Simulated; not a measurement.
Input (CCSD(T)/aug-cc-pVDZ):

Input:
```yaml
crystal:
  periodic: [false, false, false]
  atoms:
    - {symbol: C, position_ang: [-1.58664186, 0.37584990, 0.12315250]}
    - {symbol: C, position_ang: [-1.20105588, -1.08023296, -0.25381804]}
    - {symbol: C, position_ang: [0.32611411, -1.07369064, -0.44818871]}
    - {symbol: C, position_ang: [0.81190637, 0.10471824, 0.42597829]}
    - {symbol: C, position_ang: [-0.26821345, 1.17066010, 0.13285936]}
    - {symbol: N, position_ang: [2.15240555, 0.52581073, 0.17060590]}
    - {symbol: H, position_ang: [-2.05129711, 0.40243011, 1.10961106]}
    - {symbol: H, position_ang: [-2.30460105, 0.80723904, -0.57457277]}
    - {symbol: H, position_ang: [-1.47707852, -1.76598344, 0.54822265]}
    - {symbol: H, position_ang: [-1.71367993, -1.42424801, -1.15229051]}
    - {symbol: H, position_ang: [0.58202676, -0.86048649, -1.49061163]}
    - {symbol: H, position_ang: [0.80261963, -2.01520309, -0.17751167]}
    - {symbol: H, position_ang: [0.73728716, -0.18780989, 1.47957011]}
    - {symbol: H, position_ang: [-0.25634316, 1.98374311, 0.85778995]}
    - {symbol: H, position_ang: [-0.07025835, 1.60272856, -0.85290100]}
    - {symbol: H, position_ang: [2.19183000, 0.79308712, -0.82144788]}
basis:
  gaussian:
    orbitals: aug-cc-pVDZ
magnetization: {spin_polarized: true, initial_magnetization: 1}
correlation: {method: ccsd_t, electrons: outside_noble_gas}
output: {forces: true}
```

End of the output:

```
Atom 2 at     0.326114    -1.073691    -0.448189 Å, force     0.031333     0.065224     0.056299 eV/Å
Atom 3 at     0.811906     0.104718     0.425978 Å, force    -0.361113    -0.089450    -0.023855 eV/Å
Atom 4 at    -0.268213     1.170660     0.132859 Å, force     0.064634    -0.060533     0.023741 eV/Å
Atom 5 at     2.152406     0.525811     0.170606 Å, force     0.705983     0.110990     0.293411 eV/Å
Atom 6 at    -2.051297     0.402430     1.109611 Å, force    -0.196132     0.011513     0.455260 eV/Å
Atom 7 at    -2.304601     0.807239    -0.574573 Å, force    -0.318076     0.189044    -0.324039 eV/Å
Atom 8 at    -1.477079    -1.765983     0.548223 Å, force    -0.111686    -0.307380     0.372701 eV/Å
Atom 9 at    -1.713680    -1.424248    -1.152291 Å, force    -0.229873    -0.144038    -0.410272 eV/Å
Atom 10 at     0.582027    -0.860486    -1.490612 Å, force     0.110201     0.127106    -0.471148 eV/Å
Atom 11 at     0.802620    -2.015203    -0.177512 Å, force     0.217632    -0.437440     0.133719 eV/Å
Atom 12 at     0.737287    -0.187810     1.479570 Å, force    -0.034678    -0.123267     0.440658 eV/Å
Atom 13 at    -0.256343     1.983743     0.857790 Å, force     0.003179     0.372395     0.343380 eV/Å
Atom 14 at    -0.070258     1.602729    -0.852901 Å, force     0.098998     0.169411    -0.460196 eV/Å
Atom 15 at     2.191830     0.793087    -0.821448 Å, force    -0.019064     0.102075    -0.413774 eV/Å
Dipole moment:    -0.413536    -0.054554    -0.212266 e Å
```

It need not be the lowest isomer of its formula.
